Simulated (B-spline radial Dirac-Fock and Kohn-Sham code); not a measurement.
**The M4-N67N67 Auger spectrum of At¹⁴⁺**

System: At¹⁴⁺, configuration [Xe] 4f14 5d3.

These are calculated numbers from a B-spline atomic structure program; the model is Dirac-Fock ΔSCF + Breit + QED. The two-hole levels come from diagonalising the Coulomb interaction among the jj configurations; intensities are independent-particle Coulomb rates. Kinetic energies are from the vacuum level. Correlation and solid-state effects are left out. Open outer shells are spectators and are not coupled to the holes.

```csv
kinetic energy (eV),J,leading jj holes (weight),leading LS term (weight)
2164.9,0,N6N6 (0.86),¹S0 (0.79)
2175.6,2,N6N6 (0.83),¹D2 (0.49)
2178.6,1,N6N7 (1.00),³P1 (1.00)
2179.9,6,N6N7 (0.95),¹I6 (0.97)
2180.3,4,N6N6 (0.98),³H4 (0.60)
2181.0,0,N7N7 (0.86),³P0 (0.79)
2181.5,2,N6N7 (0.73),³P2 (0.55)
2185.6,3,N6N7 (1.00),³F3 (1.00)
2186.0,4,N6N7 (0.98),³H4 (0.35)
2187.5,5,N6N7 (1.00),³H5 (1.00)
2187.9,2,N7N7 (0.88),¹D2 (0.48)
2192.1,4,N7N7 (1.00),³F4 (0.60)
2193.5,6,N7N7 (0.95),³H6 (0.97)
```

The intensity is shared as follows: 2179.9 eV 50.7 %, 2180.3 eV 20.4 %, 2187.5 eV 11.1 %, 2186.0 eV 7.4 %, 2175.6 eV 3.9 %, 2185.6 eV 2.6 %, 2181.5 eV 1.5 %, 2164.9 eV 0.8 %, 2193.5 eV 0.7 %, 2178.6 eV 0.5 %, 2187.9 eV 0.2 %, 2192.1 eV 0.2 %, 2181.0 eV 0.0 %.

The strongest line, by its leading LS label ¹I6, lies at 2179.9 eV. The mean weight of the leading component is 0.92 in jj and 0.74 in LS coupling, so jj labels describe these levels better.
